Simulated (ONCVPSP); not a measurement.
**PBEsol ONCV dataset for Os (Z = 76), scalar-relativistic all-electron reference.**

Input for ONCVPSP 4.0.1:

```
# ATOM AND REFERENCE CONFIGURATION
# atsym  z   nc   nv     iexc    psfile
  Os 76.00   11    3  -116133      upf
#
#   n    l    f
    1    0    2.00
    2    0    2.00
    2    1    6.00
    3    0    2.00
    3    1    6.00
    3    2   10.00
    4    0    2.00
    4    1    6.00
    4    2   10.00
    4    3   14.00
    5    0    2.00
    5    1    6.00
    5    2    6.00
    6    0    1.00
#
# PSEUDOPOTENTIAL AND OPTIMIZATION
# lmax
    2
#
#   l,   rc,      ep,       ncon, nbas, qcut
    0    1.85    0.00    4    8    4.10
    1    1.35    0.00    4    8    6.70
    2    1.35    0.00    4    9   13.40
#
# LOCAL POTENTIAL
# lloc, lpopt,  rc(5),   dvloc0
    2    5    1.35    0.00
#
# VANDERBILT-KLEINMAN-BYLANDER PROJECTORs
# l, nproj, debl
    0    2    2.00
    1    2    3.30
    2    0    0.60
#
# MODEL CORE CHARGE
# icmod, fcfact, rcfact
    3    4.00    1.65
#
# LOG DERIVATIVE ANALYSIS
# epsh1, epsh2, depsh
   -4.00    5.00    0.02
#
# OUTPUT GRID
# rlmax, drl
    6.00    0.01
#
# TEST CONFIGURATIONS
# ncnf
    4
# nvcnf
#   n    l    f
    3
    5    1    6.00
    5    2    6.00
    6    0    2.00
#
    3
    5    1    6.00
    5    2    6.00
    6    0    0.00
#
    3
    5    1    6.00
    5    2    5.00
    6    0    0.00
#
    3
    5    1    6.00
    5    2    6.50
    6    0    1.50
#
```

Command:

```bash
oncvpsp.x < Os.dat > Os.out
```

Resulting log (shortened: citation, most of the input echo, consistency checks and plot data are left out):

```
ONCVPSP  (Optimized Norm-Conservinng Vanderbilt PSeudopotential)
scalar-relativistic version 4.0.1

#   n    l    f        energy (Ha)
    1    0    2.00    -2.7143858E+03
    2    0    2.00    -4.7298815E+02
    2    1    6.00    -4.1190031E+02
    3    0    2.00    -1.1029048E+02
    3    1    6.00    -9.2357778E+01
    3    2   10.00    -7.2328190E+01
    4    0    2.00    -2.3496341E+01
    4    1    6.00    -1.7614886E+01
    4    2   10.00    -1.0317267E+01
    4    3   14.00    -2.2075223E+00
    5    0    2.00    -3.6625418E+00
    5    1    6.00    -2.1664893E+00
    5    2    6.00    -5.2123334E-01
    6    0    1.00    -4.8468018E-01

Reference configufation results
  iterations    27
  all-electron total energy (Ha)   -1.72485550D+04

Begin loop to  construct optimized pseudo wave functions
and semi-local pseudopoentials for all angular momenta

   Wellstate for l =  0  n =  7
     eigenvalue =   1.5153
     asymptotic potential =   2.0153
     half-point radius =  2.8957

Calculating optimized projector #   1

 for l=   0

    Fraction of norm inside rc  0.140192
    Optimizing pswf for qcut=   4.11 a_B^-1,  ecut=   8.43 Ha

optimize: ERROR ps0norm > uunorm, code will stop
```

The run stopped because the continuity conditions at rc already need more norm inside rc than the all-electron wave has, so norm conservation cannot be met.

The run took about 0.36 s on one core of a shared server CPU.
